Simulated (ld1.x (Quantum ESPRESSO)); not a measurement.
## Scattering properties, ultrasoft potential for hafnium (Hf)

* Element: Hf (Z = 72)
* Generator: ld1.x (Quantum ESPRESSO) 7.5
* Type: ultrasoft
* Functional: PBE
* Relativity: fully relativistic
* Frozen core: [Kr] 4d10
* Valence charge: 26
* Reference configuration: 4f14 5s2 5p6 5d2 6s1.5 6p0 (charge +0.5)
* Partial waves: 5s (bound): rcut 1.55, rcutus 1.70 bohr; 6s (bound): rcut 1.55, rcutus 1.70 bohr; 5p (bound): rcut 1.95, rcutus 3.34 bohr; 6p (bound, empty): rcut 1.95, rcutus 3.34 bohr; 5d (bound): rcut 2.45, rcutus 3.00 bohr; 5d channel at 1.85 Ry: rcut 2.45, rcutus 3.00 bohr; 4f (bound): rcut 0.85, rcutus 1.10 bohr; 4f channel at 1.75 Ry: rcut 0.85, rcutus 1.10 bohr
* Local potential: all-electron potential smoothed inside 1.85 bohr (lloc = -1)
* Core correction: none
* Augmentation charge: PSQ, inside the norm-conserving radii

Open shells are filled in proportion to 2j + 1 (rel_dist='average').

The phase is arctan(r·u′/u) with u = r·R(r), unwrapped; energies in Ry, scanned from -7 to 5 Ry. A pole is an energy at which the radial function vanishes at the test radius. The pseudo phase is shifted by a multiple of π to meet the all-electron one at the reference energy, and phase errors are pseudo minus all-electron; the curves can meet again beyond the range given. Levels narrower than the energy grid can be missing from the lists of poles. n/a: not evaluated, since a narrow level or a reset projector energy made the automatic matching unsafe.

```csv
channel,radius (bohr),reference energy (Ry),"poles, all-electron","poles, pseudo",unbroken range about the reference energy with phases within 0.05 rad,phase error 1 Ry above the reference energy (rad)
s,3.64,-0.58,"0.16, 4.54","0.16, 4.57",below 1.8,+0.001
p1/2,3.64,-0.30,0.88,"0.83, 4.60",n/a,n/a
p3/2,3.64,-0.27,"-2.68, 1.14","-2.68, 1.05, 4.58",below 1.7,-0.011
d3/2,3.64,-0.45,"-0.26, 2.73","-0.26, 2.71",below 4.0,-0.006
d5/2,3.64,-0.41,"-0.20, 2.81","-0.20, 2.78",below 4.0,-0.005
f5/2,3.64,-1.55,1.92,1.92,n/a,n/a
f7/2,3.64,-1.42,1.93,1.93,the whole range,+0.000
```

The ghost test of this file was not conclusive. Its overlap operator is not positive definite in a basis up to 400 Ry (lowest eigenvalue s -1.08), so the file is unfit for use: the generalised eigenproblem breaks down once the basis is large enough, and its test numbers describe a broken file.

Phases in the p1/2 channel:

```json
{"E (Ry)": "-7.00", "all-electron": "1.462", "pseudo": "1.462"}
{"E (Ry)": "-6.48", "all-electron": "1.457", "pseudo": "1.457"}
{"E (Ry)": "-5.96", "all-electron": "1.452", "pseudo": "1.452"}
{"E (Ry)": "-5.44", "all-electron": "1.446", "pseudo": "1.445"}
{"E (Ry)": "-4.92", "all-electron": "1.438", "pseudo": "1.438"}
{"E (Ry)": "-4.40", "all-electron": "1.429", "pseudo": "1.429"}
{"E (Ry)": "-3.88", "all-electron": "1.417", "pseudo": "1.417"}
{"E (Ry)": "-3.36", "all-electron": "1.390", "pseudo": "1.390"}
{"E (Ry)": "-2.84", "all-electron": "-1.751", "pseudo": "-1.752"}
{"E (Ry)": "-2.32", "all-electron": "-1.779", "pseudo": "-1.780"}
{"E (Ry)": "-1.80", "all-electron": "-1.821", "pseudo": "-1.822"}
{"E (Ry)": "-1.28", "all-electron": "-1.900", "pseudo": "-1.901"}
{"E (Ry)": "-0.76", "all-electron": "-2.119", "pseudo": "-2.120"}
{"E (Ry)": "-0.24", "all-electron": "-3.478", "pseudo": "-3.479"}
{"E (Ry)": "0.28", "all-electron": "-4.504", "pseudo": "-4.509"}
{"E (Ry)": "0.80", "all-electron": "-4.694", "pseudo": "-4.705"}
{"E (Ry)": "1.32", "all-electron": "-4.792", "pseudo": "-4.815"}
{"E (Ry)": "1.84", "all-electron": "-4.891", "pseudo": "-4.961"}
{"E (Ry)": "2.36", "all-electron": "-5.089", "pseudo": "-5.563"}
{"E (Ry)": "2.88", "all-electron": "-6.165", "pseudo": "-7.418"}
{"E (Ry)": "3.40", "all-electron": "-7.474", "pseudo": "-7.699"}
{"E (Ry)": "3.92", "all-electron": "-7.690", "pseudo": "-7.790"}
{"E (Ry)": "4.44", "all-electron": "-7.772", "pseudo": "-7.841"}
{"E (Ry)": "4.96", "all-electron": "-7.820", "pseudo": "-7.881"}
```

The run behind this took 4.4 s on one thread (processor not recorded).
